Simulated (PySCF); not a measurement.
Labels have come off several samples. The candidates:

A. SMILES Cn1cnc(Cl)c1
B. SMILES CCP1(=N)CCC(=O)CC1
C. SMILES FC(F)=C(F)[C@]1(C(F)(F)F)CO1

Spectrum 1. ¹³C{¹H} NMR (computed): δ 170.4 (C), 134.7 (C), 132.4 (C), 53.7 (C), 47.1 (CH2).

Spectrum 2. ¹³C{¹H} NMR (computed): δ 144.2 (C), 137.8 (CH), 120.1 (CH), 34.0 (CH3).

Spectrum 3. ¹³C{¹H} NMR (computed): δ 215.9 (C), 39.8 (CH2), 34.9 (CH2), 31.4 (CH2), 7.9 (CH3).

Theory: GFN2-xTB structure, PBE0/pcSseg-1 with gauge-including orbitals, in PySCF 2.14.0 with density-fitted response routines (no solvent model, rapidly exchanging positions averaged, non-relativistic Hamiltonian, one conformer).

Shifts are taken against calculated references (same method and geometry level): TMS for ¹³C. Splittings of carbon signals by F and P are missing where no couplings were computed. Shifts are as computed. Against solution values, carbons near 30 ppm lie about +3 ppm off and those near 130 ppm about +5 ppm; carbons on Cl a further +6 ppm. Of 1211 compounds with measured shifts, 218 miss one by over three times the rms of a fit or turn the order of signals round; such compounds aren't used in these exercises. Carbons bonded to Cl come out too deshielded.

Which spectrum belongs to which compound?

## Answers

1–C, 2–A, 3–B.

- Spectrum 1 (C): 5 ¹³C signals; δC 134.7 is a fully substituted alkene carbon; δC 132.4 is a CF3 carbon.
- Spectrum 2 (A): 4 ¹³C signals; δC 34.0 is a methyl carbon bonded to N; δC 144.2 is an aromatic carbon bearing chlorine.
- Spectrum 3 (B): 5 ¹³C signals; δC 215.9 is a ketone carbonyl carbon; δC 39.8 is an sp3 CH2 α to a carbonyl.

Timing: 3 timed runs behind this (PBE0/pcSseg-1 NMR shielding; inputs of 12 to 24 atoms) needed 20 to 61 s of wall time each, on one thread of Arm Neoverse V1 (where recorded). Some hosts were shared, so the times are rough.
